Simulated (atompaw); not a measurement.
## LDA (PW92) PAW (atompaw) dataset for Hg (Z = 80), scalar-relativistic all-electron reference.

Input for atompaw 4.2.0.5:

```
Hg 80
LDA-PW scalarrelativistic loggrid 2001 logderivrange -3 5 201
6 6 5 4 0 0
6 1 0
0 0 0
c
c
c
c
c
v
c
c
c
c
v
c
c
v
c
2
3.00 2.65 2.95 1.65
y
4.1
n
y
0.5
n
y
0.25
n
bloechl besselshape
3 0 troulliermartins
PWSCFOUT
UPFDX 0.0125d0 UPFXMIN -7.d0 UPFZMESH 80.d0
END
```

Command:

```bash
atompaw < Hg.input > Hg.log
```

Resulting log (summary file):

```
Completed calculations for Hg (AE)

 Exchange-correlation type: LDA, Perdew-Wang correlation

 Radial integration grid is logarithmic
 r0 =   8.5902065E-05 h =   6.8721652E-03   n =      2001 rmax =   8.0000000E+01

 Scalar relativistic calculation

 AEatom converged in  37 iterations
   nz     =  80.00
   delta  =       3.310408182304E-15

 All Electron Orbital energies:
  n  l      occupancy      energy
  1  0      2.0000000E+00 -6.1093434E+03
  2  0      2.0000000E+00 -1.0828639E+03
  3  0      2.0000000E+00 -2.5694162E+02
  4  0      2.0000000E+00 -5.6443058E+01
  5  0      2.0000000E+00 -8.7139153E+00
  6  0      2.0000000E+00 -5.2391853E-01
  2  1      6.0000000E+00 -9.3401248E+02
  3  1      6.0000000E+00 -2.1394878E+02
  4  1      6.0000000E+00 -4.2345802E+01
  5  1      6.0000000E+00 -4.9068076E+00
  6  1      0.0000000E+00 -8.6990056E-02
  3  2      1.0000000E+01 -1.6867715E+02
  4  2      1.0000000E+01 -2.5627700E+01
  5  2      1.0000000E+01 -7.4006184E-01
  4  3      1.4000000E+01 -7.0797576E+00

 Total energy
   Total                    :   -39223.95200846091757

 ---
 Completed calculations for Hg (SC)

 Exchange-correlation type: LDA, Perdew-Wang correlation

 Radial integration grid is logarithmic
 r0 =   8.5902065E-05 h =   6.8721652E-03   n =      2001 rmax =   8.0000000E+01

 Scalar relativistic calculation

 SCatom converged in   4 iterations
   nz     =  80.00
   delta  =       3.045824320521E-15

 Valence Electron Orbital energies:
  n  l      occupancy      energy
   6  0      2.0000000E+00 -5.2391853E-01
   6  1      0.0000000E+00 -8.6990056E-02
   5  2      1.0000000E+01 -7.4006184E-01

 Total energy
   Total                    :   -39223.95200846848456
   Valence                  :     -783.52854847079107

 PAW parameters:
       lmax =            2
         rc =    3.0161356563623154
        irc =         1524
   rc_shape =    2.6651856146699293
    rc_vloc =    2.9545883626265663
    rc_core =    1.6587673242903043
   Vloc: Norm-conserving Troullier-Martins with l= 3;e=   0.0000E+00
   Projector type: Bloechl + Gram-Schmidt ortho.
   Bessel compensation charge shape zeroed at   2.6652E+00

 Number of basis functions     6
 No.   n  nodes  l      Energy         Cp coeff         Occ
  1    6    5    0   -0.5239185E+00 -0.6593218E+01  0.2000000E+01
  2  999    6    0    0.4100000E+01 -0.1139856E+02  0.0000000E+00
  3    6    4    1   -0.8699006E-01 -0.6526794E+01  0.0000000E+00
  4  999    5    1    0.5000000E+00  0.4310230E+01  0.0000000E+00
  5    5    2    2   -0.7400618E+00  0.3542112E+01  0.1000000E+02
  6  999    3    2    0.2500000E+00  0.5276422E+01  0.0000000E+00

 Eigenvalues of overlap operator (in the basis of projectors):
    1        6.26057375E-03
    2        1.56928580E-01
    3        7.27373241E-01
    4        1.25649753E+00
    5        2.67294541E+00
    6        5.09990816E+00

 Orbital leakage outside PAW augmentation regions
   orb  is_core?  %out_of_sphere
   1 0    T           0.00
   2 0    T           0.00
   3 0    T           0.00
   4 0    T           0.00
   5 0    T           0.00
   6 0    F          31.27
   2 1    T           0.00
   3 1    T          -0.00
   4 1    T           0.00
   5 1    T           0.02
   6 1    F          74.26
   3 2    T           0.00
   4 2    T           0.00
   5 2    F           3.07
   4 3    T           0.00

 Summary of PAW energies
   Total valence energy     :   -783.52855068321026
   Smooth energy            :      9.51393877990949
   One center               :   -793.04248946311975
   Smooth kinetic           :     21.90682895312720
   Vloc energy              :     -4.17808330634015
   Smooth exch-corr         :    -13.00787013545510
   One-center xc            :   -706.21488899733015
```

The run took about 9.6 s on one core of a shared server CPU.
